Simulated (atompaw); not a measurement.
## Pseudopotential generation for Mg (Z = 12): PAW (atompaw), PBE, scalar-relativistic.

The input file (atompaw 4.2.0.5):

```
Mg 12
GGA-PBE scalarrelativistic loggrid 1500 logderivrange -8 5 326
3 3 0 0 0 0
3 1 0
0 0 0
c
v
v
v
v
2
1.25 1.10 0.90 0.70
n
n
y
0.15
n
custom polynom vanderbiltortho besselshape
3 1 troulliermartins
1.15
1.25
0.80
1.25
1.15
PWSCFOUT
UPFDX 0.0125d0 UPFXMIN -7.d0 UPFZMESH 12.d0
END
```

Command:

```bash
atompaw < Mg.input > Mg.log
```

Output (summary file):

```
Completed calculations for Mg (AE)

 Exchange-correlation type: GGA, Perdew-Burke-Ernzerhof

 Radial integration grid is logarithmic
 r0 =   6.5145318E-04 h =   7.8174382E-03   n =      1500 rmax =   8.0000000E+01

 Scalar relativistic calculation

 AEatom converged in  30 iterations
   nz     =  12.00
   delta  =       7.388597096306E-17

 All Electron Orbital energies:
  n  l      occupancy      energy
  1  0      2.0000000E+00 -9.2582622E+01
  2  0      2.0000000E+00 -5.8685342E+00
  3  0      2.0000000E+00 -3.4584762E-01
  2  1      6.0000000E+00 -3.4260501E+00
  3  1      0.0000000E+00 -9.7748524E-02

 Total energy
   Total                    :     -400.55967228090151

 ---
 Completed calculations for Mg (SC)

 Exchange-correlation type: GGA, Perdew-Burke-Ernzerhof

 Radial integration grid is logarithmic
 r0 =   6.5145318E-04 h =   7.8174382E-03   n =      1500 rmax =   8.0000000E+01

 Scalar relativistic calculation

 SCatom converged in   1 iterations
   nz     =  12.00
   delta  =       7.014145962307E-19

 Valence Electron Orbital energies:
  n  l      occupancy      energy
   2  0      2.0000000E+00 -5.8685342E+00
   3  0      2.0000000E+00 -3.4584762E-01
   2  1      6.0000000E+00 -3.4260501E+00
   3  1      0.0000000E+00 -9.7748525E-02

 Total energy
   Total                    :     -400.55967228101724
   Valence                  :     -141.28921142838428

 PAW parameters:
       lmax =            2
         rc =    1.2493662016661298
        irc =          968
   rc_shape =    1.1023980993389295
    rc_vloc =   0.89951577146663542
    rc_core =   0.70028871410052351
   Vloc: Norm-conserving Troullier-Martins with l= 3;e=   1.0000E+00
   Projector type: polynomial pseudization + Vanderbilt ortho.
   Bessel compensation charge shape zeroed at   1.1024E+00

 Number of basis functions     5
 No.   n  nodes  l      Energy         Cp coeff         Occ
  1    2    1    0   -0.5868534E+01  0.1909990E+01  0.2000000E+01
  2    3    2    0   -0.3458476E+00  0.4849998E+02  0.2000000E+01
  3    2    0    1   -0.3426050E+01  0.1100692E+01  0.6000000E+01
  4    3    1    1   -0.9774853E-01  0.1941133E+03  0.0000000E+00
  5  999    0    2    0.1500000E+00 -0.9094520E+02  0.0000000E+00

 Eigenvalues of overlap operator (in the basis of projectors):
    1        6.31083920E-01
    2        1.13134112E+00
    3        5.24116754E+02
    4        9.56373259E+03
    5        1.05622458E+06

 Orbital leakage outside PAW augmentation regions
   orb  is_core?  %out_of_sphere
   1 0    T           0.00
   2 0    F           5.69
   3 0    F          96.99
   2 1    F           7.95
   3 1    F          98.73

 Summary of PAW energies
   Total valence energy     :   -141.28922097557765
   Smooth energy            :     53.72398936054907
   One center               :   -195.01321033612672
   Smooth kinetic           :     62.32472922034488
   Vloc energy              :    -15.31941347980522
   Smooth exch-corr         :    -13.28774466031813
   One-center xc            :    -19.38611075591411
```

The run took about 2 s on one core of a shared server CPU.
